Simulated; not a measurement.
Relative stability

The two ends of one reaction step of C6H15B, closed shell (PBE0-D4/def2-TZVP).

A:

```
atom    x (Å)    y (Å)    z (Å)
  B1  -0.5063   0.0549  -1.2992
  C2   1.3115   0.8820   1.2362
  C3   0.7644  -0.4696  -2.0553
  C4  -1.6350   0.7710  -2.1198
  C5  -0.7276  -0.1768   0.2394
  C6   0.4789  -0.3896   1.1487
  C7   0.0600  -0.8520   2.5368
  H8   0.7217   1.6949   1.6727
  H9   2.1959   0.7407   1.8630
 H10   1.6492   1.2110   0.2497
 H11   0.4907  -1.4550  -2.4625
 H12   1.6549  -0.6220  -1.4430
 H13   1.0247   0.1404  -2.9250
 H14  -1.6872   0.4739  -3.1705
 H15  -1.3730   1.8404  -2.1203
 H16  -2.6297   0.7040  -1.6713
 H17  -1.3674  -1.0782   0.2629
 H18  -1.3738   0.6084   0.6572
 H19   1.1056  -1.1757   0.7086
 H20  -0.5780  -0.1023   3.0163
 H21   0.9260  -1.0140   3.1847
 H22  -0.5057  -1.7865   2.4907
```

B:

```xyz
22
angstrom
B 0.3200 0.6352 -1.1175
C 1.1816 1.4040 -0.0504
C 0.9661 -0.5377 -1.9412
C -1.0831 1.2096 -1.5334
C -1.3141 -1.3634 0.6360
C -0.2491 -1.3799 1.4268
C -0.1185 -0.6263 2.7035
H 0.5875 1.8105 0.7721
H 2.0176 0.8313 0.3585
H 1.6185 2.2758 -0.5595
H 0.2519 -1.1648 -2.4797
H 1.6243 -1.1743 -1.3442
H 1.6130 -0.0753 -2.7018
H -0.9017 1.9156 -2.3581
H -1.5870 1.7783 -0.7483
H -1.7695 0.4574 -1.9295
H -1.3496 -1.9423 -0.2791
H -2.1912 -0.7721 0.8803
H 0.6064 -1.9869 1.1367
H -1.0116 -0.0340 2.9114
H 0.7433 0.0474 2.6733
H 0.0455 -1.3083 3.5438
```

Program: an electronic-structure code. Basis: def2-TZVPP. Cores are frozen in the correlated methods. B3LYP uses VWN-RPA correlation.

(1) Which structure is lower at CCSD(T), and by how much? (An estimate is asked for; the value comes from the calculation.)

No T1 diagnostic of these runs exceeds 0.010.

Results:

(1) Computed: A, by 19.56 kcal/mol (electronic energy, against the other). By their contacts, A is C₆H₁₅B ([CH3][B]([CH3])[CH2][CH]([CH3])[CH3]) and B is a complex of C₃H₉B ([CH3][B]([CH3])[CH3]) + C₃H₆ (C=CC).

All methods give the same order:

```csv
method,E(B) − E(A) (kcal/mol)
SPW92,27.51
PBE-D4,19.53
BLYP-D4,13.82
r2SCAN-D4,19.89
B97M-V,19.05
PBE0-D4,22.32
B3LYP-D4,16.46
r2SCAN0-D4,22.07
BHLYP-D4,18.94
CAM-B3LYP-D4,19.17
wB97X-V,21.98
wB97M-V,19.97
B2PLYP,17.89
PBE-QIDH,24.21
RPA on PBE,19.28
HF,15.66
MP2,21.62
CCSD,19.74
CCSD(T),19.56
```

Labels in which every atom is bracketed show which atoms are joined, not bond orders.

For scale, one of the runs: CCSD(T)/def2-TZVPP, 427 basis functions, launched by `dft run in.yaml --threads 4 --pin off --events-out ev --progress --plain --max-ram 66560MiB --backend cuda --devices 0, --max-vram 37GiB`. The run took 37 s on 4 CPU threads of an AMD EPYC 7R13 and a share of one NVIDIA H100 (shared host), with 0.95 GiB of host memory at its peak.
